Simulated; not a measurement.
Input (revPBE/def2-TZVPD):

Input:
```yaml
crystal:
  periodic: [false, false, false]
  atoms:
    - {symbol: Y, position_ang: [0.28427316, 0.17044935, 0.07389960]}
    - {symbol: F, position_ang: [-0.99811462, 0.73578155, -1.23881457]}
    - {symbol: F, position_ang: [-0.23373574, -1.47439538, 0.91858298]}
basis:
  gaussian:
    orbitals: def2-TZVPD
hamiltonian:
  xc: {name: revPBE}
total_charge: 1
output: {forces: true}
```

Output:

```
Functional definition: revPBE
integrals: 0.04 GiB planned
730 factors; their error is unknown
mean field: 0.29 GiB planned
mean field evaluation 1: about -6449.3043 eV, gradient 1.3e2 eV
mean field evaluation 2: about -5830.3317 eV, gradient 4.1e2 eV
mean field evaluation 4: about -6475.1783 eV, gradient 1.3e1 eV
mean field evaluation 8: about -6475.5701 eV, gradient 1.0e-1 eV
mean field evaluation 16: about -6475.5664 eV, gradient 4.4e-5 eV
mean field -6475.56642536 eV, -237.9726768354 hartree, gradient 4.4e-5 eV, S^2 0.000000; 0 other end points of the search recorded, 0 dependent functions left out
the calculation of the forces begins
reference -6475.56649067 eV, -237.9726792354 hartree; 14, 14 occupied and 106, 106 virtual orbitals, 730 factors
Total energy: -6475.56649067 eV, -237.9726792354 hartree
Atom 0 at     0.284273     0.170449     0.073900 Å, force     0.256587     0.153849     0.066702 eV/Å
Atom 1 at    -0.998115     0.735782    -1.238815 Å, force    -0.170399     0.044824    -0.152192 eV/Å
Atom 2 at    -0.233736    -1.474395     0.918583 Å, force    -0.086187    -0.198672     0.085489 eV/Å
Dipole moment:     1.116214     0.669279     0.290171 e Å
```
